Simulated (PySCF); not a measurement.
BAt and its ions

RHF; B def2-SVP, At def2-SVP with ECP60; scalar-relativistic core potentials (PySCF 2.14). Neutral (RHF): singlet (closed shell), Re = 2.250 Å, ωe = 536 cm⁻¹, De = 1.86 eV, HOMO -9.55 eV, LUMO 1.11 eV.

BAt⁺ (UHF): doublet (σ ↑), Re = 2.072 Å, ωe = 702 cm⁻¹. The energies at the minima are -285.92245 hartree for BAt and -285.62540 for BAt⁺.

Q: Work out the adiabatic ionisation energy, without and with harmonic zero-point energies (1 hartree = 27.2114 eV, 1 eV = 8065.5 cm⁻¹), and the change of the bond length.

A: At HF: 0.29705 hartree = 8.083 eV between the minima; the zero-point term (702.0 − 536.0)/2 cm⁻¹ = +0.010 eV makes it 8.093 eV. Re changes by -17.8 pm against the neutral. Minus the HOMO energy is 9.55 eV, +1.47 eV from the value between the minima; Hartree–Fock orbital energies leave out relaxation and correlation. The electron leaves a σ orbital, and the shorter bond of the ion fits an antibonding orbital, or a change in how ionic the bond is.

Spin–orbit coupling is left out, which matters for elements this heavy, above all for dissociation energies. Where the molecule has an RHF reference, its open-shell atoms are computed with UHF. Hartree–Fock leaves out correlation, which carries a large part of most bond energies and some tenths to 1 eV of ionisation energies. States were picked by a PBE0 search and need not be the measured ground states.

Neutral and ion stand on different kinds of reference determinant, which adds to the error of the difference.
